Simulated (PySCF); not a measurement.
Isomers of CH3B3. Isolated molecules, 0 K electronic values unless said otherwise. One relaxed conformer stands for each flexible species; it need not be the lowest. Strings in code marks are SMILES.

The HOMO–LUMO gap from two functionals at the same geometries (PBE0-D3(BJ)/def2-TZVP), both in PySCF: PBE-D3(BJ)/def2-TZVP and ωB97X-D3(BJ)/def2-TZVP. 

```tsv
species	ωB97X-D3(BJ)/def2-TZVP (eV)
`B(B)=C=B`	8.33
`B12CB1B2`	6.78
`BB1C=B1`	9.25
`BC1=BB1`	9.84
```

### Question
What does PBE-D3(BJ)/def2-TZVP give for each?

### Answer

- `B(B)=C=B`: 2.29
- `B12CB1B2`: 0.65
- `BB1C=B1`: 2.66
- `BC1=BB1`: 3.24
Over these rows, drawn at random from the members with no instability flagged (it was tested for open shells, ions and some series alone), PBE minus ωB97X-D3(BJ): mean -6.34 eV, from -6.60 eV to -6.04 eV.
